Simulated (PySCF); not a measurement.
Geometry:
```tsv
atom	x (Å)	y (Å)	z (Å)
C1	-2.497	-0.602	-0.412
O2	-1.428	0.305	-0.160
C3	-0.215	-0.202	-0.053
C4	0.306	-1.472	-0.129
N5	1.653	-1.347	0.069
C6	1.955	-0.070	0.259
N7	0.836	0.651	0.189
C8	0.694	2.076	0.335
H9	-2.350	-1.124	-1.359
H10	-2.592	-1.325	0.401
H11	-3.393	0.011	-0.466
H12	-0.169	-2.414	-0.305
H13	2.310	-2.116	0.071
H14	2.935	0.327	0.438
H15	0.023	2.295	1.166
H16	0.258	2.495	-0.572
H17	1.666	2.526	0.518
```

Total charge +1.

Geometry: GFN2-xTB; GIAO shifts from PySCF 2.14.0 with density-fitted response routines, gas phase, non-relativistic, averaged over equivalent atoms.

At PBE0/pcSseg-1 (181 basis functions, 24 s wall time on 1 thread of an Arm Neoverse V1, shared host):
```
      atoms  δ (ppm)
         C3    158.0
         C6    131.6
         C4    101.9
         C1     61.4
         C8     33.3
         O2    101.2
         N7    196.7
         N5    182.9
        H13     9.25
        H14     7.61
        H12     6.69
 H9/H10/H11     4.47
H15/H16/H17     4.07
```

Chemical shifts δ = σref − σ; 13C (σref 186.93) and 1H (σref 31.72) vs TMS; 17O (σref 336.08) vs H2O; 15N (σref 267.73) against NH3, all at this level.

Q: What do these become at KT3/6-31++G**?

A: 
```tsv
atoms	δ at KT3/6-31++G**	change
C3	137.4	-20.6
C6	111.9	-19.7
C4	88.3	-13.6
C1	58.9	-2.5
C8	32.9	-0.4
O2	91.5	-9.7
N7	165.8	-30.9
N5	151.6	-31.3
H13	9.13	-0.12
H14	7.57	-0.04
H12	6.61	-0.08
H9/H10/H11	4.48	+0.01
H15/H16/H17	4.04	-0.03
```

δ = σ(ref) − σ, references computed at the same level: TMS for 13C (σref 195.69), 1H (σref 31.99); H2O for 17O (σref 332.20); 15N (σref 269.10) vs NH3.

The largest change is at N5 (pyrrole-type ring nitrogen). Cost: 198 basis functions, 70 s wall time on 1 thread of an Arm Neoverse V1, shared host. The order of the carbon signals is the same at both levels.

Experimental scales use liquid or dissolved standards, which lie at an offset from isolated NH3 (liquid NH3: subtract about 20 ppm) and H2O (liquid H2O: subtract about 36 ppm). Unscaled 15N shifts of sp2 nitrogen often come out too high even then, by a few to some tens of ppm.
